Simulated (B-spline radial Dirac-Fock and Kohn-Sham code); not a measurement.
The free americium atom: differential elastic cross section for electrons at 2.31 keV

Method: relativistic (Dirac) partial waves in the static field of the Dirac-Fock atom with Furness-McCarthy exchange, without polarisation or absorption potentials. Computed with an atomic code on a B-spline grid.

The run's input, task.json:

```json
{"items": [{
  "Z": 95,
  "q": 0,
  "cfg": [[1, 0, 2], [2, 0, 2], [2, 1, 6], [3, 0, 2], [3, 1, 6], [3, 2, 10], [4, 0, 2], [4, 1, 6], [4, 2, 10], [4, 3, 14], [5, 0, 2], [5, 1, 6], [5, 2, 10], [5, 3, 7], [6, 0, 2], [6, 1, 6], [7, 0, 2]],
  "A": 243,
  "rrms": 5.9048,
  "do": "elastic",
  "energies": [[2310.0, 0]],
  "theta": [5, 10, 15, 20, 25, 30, 35, 40, 45, 50, 55, 60, 65, 70, 75, 80, 85, 90, 95, 100, 105, 110, 115, 120, 125, 130, 135, 140, 145, 150, 155, 160, 165, 170, 175]
}]}
```

Launch: `python xray2_run.py task.json out`

```
θ (°)  dσ/dΩ (a₀²/sr)  Sherman function
    5            72.6             0.000
   10            12.4             0.000
   15            3.80             0.005
   20            1.76             0.013
   25           0.978             0.012
   30           0.598            -0.005
   35           0.388            -0.036
   40           0.268            -0.066
   45           0.200            -0.068
   50           0.160            -0.030
   55           0.135             0.037
   60           0.116             0.111
   65          0.0966             0.170
   70          0.0766             0.199
   75          0.0565             0.179
   80          0.0394             0.071
   85          0.0288            -0.160
   90          0.0277            -0.372
   95          0.0365            -0.354
  100          0.0530            -0.228
  105          0.0717            -0.114
  110          0.0860            -0.028
  115          0.0897             0.041
  120          0.0796             0.107
  125          0.0571             0.187
  130          0.0291             0.327
  135         0.00676             0.738
  140         0.00329            -0.652
  145          0.0300            -0.350
  150          0.0931            -0.199
  155           0.191            -0.128
  160           0.312            -0.086
  165           0.440            -0.057
  170           0.553            -0.035
  175           0.631            -0.017
```

The total elastic cross section is 9.21 a₀², the first transport cross section 1.29 a₀² and the second, weighted with (3/2) sin²θ, 1.28 a₀². The mean deflection is ⟨1 − cos θ⟩ = 0.139, and 6.0 % of the collisions scatter beyond 90°.

On this grid of angles the cross section has minima near 90°, 140°.
